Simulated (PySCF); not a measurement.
Screening by computed properties: pick the candidate that meets the target.

Each SMILES stands for a single optimised conformer of the isolated species, non-relativistic unless stated. Electronic properties by PySCF.

Dipoles, sizes and rotational constants follow the conformer. The torsions of the flexible species, by atom-mapped SMILES:
- `[CH3:1][C:2]([CH3:3])([CH3:4])[C:5](=[O:6])[F:7]`: C1–C2–C5–O6 0°
- `[CH3:1][CH2:2][CH2:3][C@@H:4]1[O:5][C@H:6]1[F:7]`: C1–C2–C3–C4 -66°, C2–C3–C4–O5 164°
- `[CH3:1][C@@H:2]([F:3])[C@H:4]1[O:5][C@@H:6]1[CH3:7]`: C1–C2–C4–O5 83°
- `[CH3:1][O:2][C:3]([F:4])=[C:5]([CH3:6])[CH3:7]`: C1–O2–C3–F4 38°
- `[CH3:1][O:2][C@@:3]1([F:4])[CH2:5][SiH2:6]1`: C1–O2–C3–F4 -66°
- `[CH3:1][C:2]#[C:3][SiH2:4][CH:5]=[O:6]`: C3–Si4–C5–O6 128°
- `[CH:1]#[C:2]/[CH:3]=[CH:4]\[O:5][SiH3:6]`: C3–C4–O5–Si6 180°

(1) Wanted: HOMO energy above -6 eV (PBE0/def2-SVPD) and dipole moment below 3 D (PBE0/def2-SVPD), at GFN2-xTB geometries. Which candidate meets both?
A. `CC(C)(C)C(=O)F`
B. `C[C@@H](F)[C@H]1O[C@@H]1C`
C. `COC(F)=C(C)C`
D. `F[C@H]1[C@@H](O1)CCC`
E. `C[C@@H]1CC(F)=CS1`

(2) Wanted: static isotropic polarisability between 67 au and 73 au (PBE0/def2-SVPD) and HOMO–LUMO gap above 5.7 eV (PBE0/def2-SVPD), at GFN2-xTB geometries. Which candidate meets both?
A. `C#C/C=C\O[SiH3]`
B. `CO[C@@]1(F)C[SiH2]1`
C. `C[C@@H]1CC(F)=CS1`
D. `CC#C[SiH2]C=O`
E. `CC(C)(C)C(=O)F`

(3) Wanted: electronic spatial extent ⟨r²⟩ about the centre of nuclear charge between 905 bohr² and 1000 bohr² (PBE0/def2-SVPD) and lowest triplet excitation (Tamm–Dancoff) above 6 eV (TDA PBE0/def2-SVPD), at GFN2-xTB geometries. Which candidate meets both?
A. `CO[C@@]1(F)C[SiH2]1`
B. `[C@H]1(C)SC=C(F)C1`
C. `C#C/C=C\O[SiH3]`
D. `C[C@@H](F)[C@H]1O[C@@H]1C`
E. `CC#C[SiH2]C=O`
F. `CCC[C@@H]1O[C@H]1F`
G. `CC(C)(C)C(=O)F`

(4) Wanted: lowest singlet excitation between 4 eV and 5.9 eV (TDDFT PBE0/def2-SVPD) and smallest rotational constant below 1.3 GHz (GFN2-xTB), at GFN2-xTB geometries. Which candidate meets both?
A. `C#C/C=C\O[SiH3]`
B. `C[C@@H]1CC(F)=CS1`
C. `CC#C[SiH2]C=O`
D. `CC(C)(C)C(=O)F`
E. `CO[C@@]1(F)C[SiH2]1`

Results:

(1) E. Computed values:
```
                  species  HOMO energy  dipole moment
           CC(C)(C)C(=O)F     -8.82 eV         3.19 D
     F[C@H]1[C@@H](O1)CCC     -8.45 eV         2.74 D
C[C@@H](F)[C@H]1O[C@@H]1C     -8.09 eV         0.47 D
             COC(F)=C(C)C     -6.29 eV         1.03 D
        C[C@@H]1CC(F)=CS1     -5.90 eV         1.74 D
```

(2) B. Computed values:
| species | static isotropic polarisability | HOMO–LUMO gap |
| --- | --- | --- |
| CC(C)(C)C(=O)F | 63.4 au | 8.36 eV |
| CO[C@@]1(F)C[SiH2]1 | 69.9 au | 6.84 eV |
| C[C@@H]1CC(F)=CS1 | 76.5 au | 6.07 eV |
| CC#C[SiH2]C=O | 79.2 au | 5.39 eV |
| C#C/C=C\O[SiH3] | 80.7 au | 5.93 eV |

(3) D. Computed values:
| species | electronic spatial extent ⟨r²⟩ about the centre of nuclear charge | lowest triplet excitation (Tamm–Dancoff) |
| --- | --- | --- |
| CO[C@@]1(F)C[SiH2]1 | 726 bohr² | 4.65 eV |
| CC(C)(C)C(=O)F | 737 bohr² | 5.37 eV |
| [C@H]1(C)SC=C(F)C1 | 880 bohr² | 3.63 eV |
| CCC[C@@H]1O[C@H]1F | 898 bohr² | 7.90 eV |
| C[C@@H](F)[C@H]1O[C@@H]1C | 911 bohr² | 7.62 eV |
| C#C/C=C\O[SiH3] | 959 bohr² | 3.32 eV |
| CC#C[SiH2]C=O | 1116 bohr² | 2.51 eV |

(4) A. Computed values:
```csv
species,lowest singlet excitation,smallest rotational constant
CC#C[SiH2]C=O,3.23 eV,1.015 GHz
C[C@@H]1CC(F)=CS1,4.57 eV,1.372 GHz
C#C/C=C\O[SiH3],5.38 eV,1.183 GHz
CO[C@@]1(F)C[SiH2]1,5.87 eV,1.858 GHz
CC(C)(C)C(=O)F,6.00 eV,1.992 GHz
```

Timing: 8 timed runs behind this (TDDFT PBE0/def2-SVPD; inputs of 12 to 16 atoms) needed 15 to 80 s of wall time each (median 37 s), on one thread of various Arm Neoverse and Intel Xeon processors (where recorded). Some hosts were shared, so the times are rough.
